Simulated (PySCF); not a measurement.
Order these species by their calculated properties.

Species are written as SMILES; each is one conformer at its optimised geometry, gas phase, non-relativistic unless stated; the electronic structure was computed with PySCF and density fitting.

Dipoles, sizes and rotational constants follow the conformer. The torsions of the flexible species, by atom-mapped SMILES:
- `[F:1][CH:2]([F:3])[S:4][c:5]1[cH:6][cH:7][cH:8][cH:9][cH:10]1`: F1–C2–S4–C5 59°, C2–S4–C5–C6 2°
- `[CH3:1][CH2:2][c:3]1[cH:4][c:5]([CH3:6])[cH:7][cH:8][c:9]1[CH:10]=[O:11]`: C1–C2–C3–C4 96°, C8–C9–C10–O11 -176°
- `[CH2:1]=[CH:2][N:3]([SiH2:4][S:5][SiH3:6])[CH:7]([CH3:8])[CH3:9]`: C1–C2–N3–Si4 0°, C2–N3–Si4–S5 -179°, N3–Si4–S5–Si6 178°, C2–N3–C7–C8 60°
- `[CH3:1][c:2]1[cH:3][c:4]([CH3:5])[c:6]([CH:7]=[O:8])[c:9]([CH3:10])[cH:11]1`: C4–C6–C7–O8 180°
- `[CH3:1][NH:2][C:3](=[O:4])[C@H:5]([CH3:6])[O:7][CH:8]([CH3:9])[CH3:10]`: C1–N2–C3–O4 -1°, N2–C3–C5–C6 89°, C3–C5–O7–C8 -79°, C5–O7–C8–C9 154°
- `[CH3:1][C@@H:2]([CH:3]=[O:4])[CH2:5][F:6]`: C1–C2–C3–O4 -11°, C1–C2–C5–F6 173°
- `[F:1][c:2]1[cH:3][cH:4][cH:5][cH:6][c:7]1-[n:8]1[cH:9][p:10][cH:11][n:12]1`: C6–C7–N8–C9 -158°
- `[CH3:1][C:2]#[C:3][C:4]1=[C:5]([CH2:6][CH3:7])[CH2:8][CH2:9][C:10]1=[O:11]`: C4–C5–C6–C7 -106°
- `[CH3:1][CH2:2][CH2:3][CH2:4][S:5][Si:6]([CH3:7])([CH3:8])[Cl:9]`: C1–C2–C3–C4 70°, C2–C3–C4–S5 58°, C3–C4–S5–Si6 69°, C4–S5–Si6–C7 147°

The conformers of `CC[Si@@H](S[SiH2]N)C1CC1`, `F[C@H]1CCOC1`, `CNC(=O)CCOC(C)C` and `N[SiH2][SiH2]SC1CCCC1` aren't listed.

(1) Rank by HOMO–LUMO gap, lowest first (PBE0/pcSseg-1 at GFN2-xTB geometries).
A. `CC[Si@@H](S[SiH2]N)C1CC1`
B. `CCc1cc(C)ccc1C=O`
C. `FC(F)Sc1ccccc1`
D. `F[C@H]1CCOC1`

(2) Rank by HOMO energy, highest first (PBE0/pcSseg-1 at GFN2-xTB geometries).
A. `C(=O)c1c(cc(C)cc1C)C`
B. `C=CN([SiH2]S[SiH3])C(C)C`
C. `CNC(=O)CCOC(C)C`
D. `C1OCC[C@@H]1F`
E. `CCc1cc(C)ccc1C=O`
F. `C(Sc1ccccc1)(F)F`
G. `N[SiH2][SiH2]SC1CCCC1`

(3) Give the two extremes of that set in hartree.

(4) Rank by smallest rotational constant, lowest first (GFN2-xTB).
A. `C1C(C(=C(CC)C1)C#CC)=O`
B. `FC(F)Sc1ccccc1`
C. `c1cc(-n2cpcn2)c(F)cc1`
D. `CNC(=O)[C@H](C)OC(C)C`
E. `[C@H](CF)(C)C=O`

(5) Give the two extremes of that set in cm⁻¹.

(6) Rank by dipole moment, lowest first (PBE0/pcSseg-1 at GFN2-xTB geometries).
A. `C(CC)CS[Si](Cl)(C)C`
B. `CNC(=O)[C@H](C)OC(C)C`
C. `FC(F)Sc1ccccc1`
D. `CC#CC1=C(CC)CCC1=O`
E. `FC1=CC=CC=C1N1C=PC=N1`
F. `CC(N(C=C)[SiH2]S[SiH3])C`

(7) Give the two extremes of that set in atomic units.

Answers

(1) B (5.57 eV), C (6.24 eV), A (7.44 eV), D (8.90 eV).

(2) B (-6.04 eV), G (-6.50 eV), F (-6.68 eV), C (-6.95 eV), A (-7.09 eV), E (-7.26 eV), D (-7.57 eV).

(3) `F[C@H]1CCOC1`: -0.278 Eh; `C=CN([SiH2]S[SiH3])C(C)C`: -0.222 Eh.

(4) C (0.438 GHz), A (0.542 GHz), B (0.632 GHz), D (0.724 GHz), E (1.840 GHz).

(5) `Fc1ccccc1-n1cpcn1`: 0.0146 cm⁻¹; `C[C@@H](C=O)CF`: 0.0614 cm⁻¹.

(6) F (0.20 D), C (0.55 D), A (1.18 D), E (2.75 D), B (3.02 D), D (4.02 D).

(7) `C=CN([SiH2]S[SiH3])C(C)C`: 0.08 au; `CC#CC1=C(CC)CCC1=O`: 1.58 au.

Time and hardware: 13 timed runs behind this (PBE0/pcSseg-1 NMR shielding; inputs of 13 to 25 atoms) needed 10 s to 2.1 min of wall time each (median 53 s), on one thread of various Arm Neoverse and Intel Xeon processors (where recorded). Some hosts were shared, so the times are rough.
